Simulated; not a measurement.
Frontier orbitals of `BN([SiH2]Cl)c1ccccc1`.

| atom | x (Å) | y (Å) | z (Å) |
| --- | --- | --- | --- |
| B1 | -1.078 | -0.758 | 2.181 |
| N2 | 0.017 | -0.432 | 1.361 |
| Si3 | 1.623 | -0.281 | 2.024 |
| Cl4 | 2.179 | 1.694 | 2.053 |
| C5 | -0.158 | -0.090 | -0.015 |
| C6 | -0.939 | 1.005 | -0.363 |
| C7 | -1.113 | 1.337 | -1.697 |
| C8 | -0.499 | 0.588 | -2.690 |
| C9 | 0.287 | -0.499 | -2.342 |
| C10 | 0.458 | -0.840 | -1.009 |
| H11 | -0.881 | -0.983 | 3.338 |
| H12 | -2.172 | -0.810 | 1.702 |
| H13 | 2.604 | -0.980 | 1.168 |
| H14 | 1.608 | -0.796 | 3.406 |
| H15 | -1.402 | 1.593 | 0.420 |
| H16 | -1.726 | 2.191 | -1.959 |
| H17 | -0.633 | 0.852 | -3.732 |
| H18 | 0.765 | -1.094 | -3.111 |
| H19 | 1.059 | -1.699 | -0.736 |

Total charge 0; spin multiplicity 1. All single points use the PBE0-D4/def2-TZVP geometry. It is one conformer, not always the lowest. Basis def2-TZVPP.

| functional | HOMO (eV) | LUMO (eV) |
| --- | --- | --- |
| LDA (SPW92) | -6.50 | -1.98 |

Question: Give HOMO and LUMO (eV) with PBE, revPBE, BLYP, r2SCAN, B97M-V, PBE0, B3LYP, r2SCANh, r2SCAN0, HSE06 (plane-wave form), BHLYP, CAM-B3LYP, LC-ωPBE, ωB97X-V, ωB97M-V, HF. (An estimate is asked.)

Answer: The calculation gave: 
```json
{"functional": "PBE", "HOMO": "-6.29", "LUMO": "-1.71"}
{"functional": "revPBE", "HOMO": "-6.21", "LUMO": "-1.61"}
{"functional": "BLYP", "HOMO": "-6.09", "LUMO": "-1.54"}
{"functional": "r2SCAN", "HOMO": "-6.44", "LUMO": "-1.45"}
{"functional": "B97M-V", "HOMO": "-6.43", "LUMO": "-1.48"}
{"functional": "PBE0", "HOMO": "-7.24", "LUMO": "-0.79"}
{"functional": "B3LYP", "HOMO": "-7.02", "LUMO": "-0.98"}
{"functional": "r2SCANh", "HOMO": "-6.81", "LUMO": "-1.13"}
{"functional": "r2SCAN0", "HOMO": "-7.36", "LUMO": "-0.64"}
{"functional": "HSE06 (plane-wave form)", "HOMO": "-6.85", "LUMO": "-1.17"}
{"functional": "BHLYP", "HOMO": "-8.01", "LUMO": "0.21"}
{"functional": "CAM-B3LYP", "HOMO": "-8.43", "LUMO": "0.27"}
{"functional": "LC-ωPBE", "HOMO": "-9.72", "LUMO": "1.35"}
{"functional": "ωB97X-V", "HOMO": "-9.37", "LUMO": "1.28"}
{"functional": "ωB97M-V", "HOMO": "-9.31", "LUMO": "1.09"}
{"functional": "HF", "HOMO": "-9.10", "LUMO": "2.50"}
```

B3LYP here is the variant with VWN-RPA as its local correlation; programs differ in this. LC-ωPBE has ω = 0.4 bohr⁻¹. Positive LUMOs are unbound and depend on the basis.

Wall times of runs on this molecule (19 atoms): PBE0-D4/def2-TZVPP single point, 4.6 s; wB97X-V/def2-TZVPP single point, 4.9 s; B97M-V/def2-TZVPP single point, 5 s; LC-wPBE/def2-TZVPP single point, 6.5 s; wB97M-V/def2-TZVPP single point, 7.5 s; PBE0-D4/def2-TZVP relaxation, 29 s. They ran on one NVIDIA H100 GPU, with 4 threads of AMD EPYC 7R13. The hosts and some GPUs were shared, so the times are rough. The program was a development build.
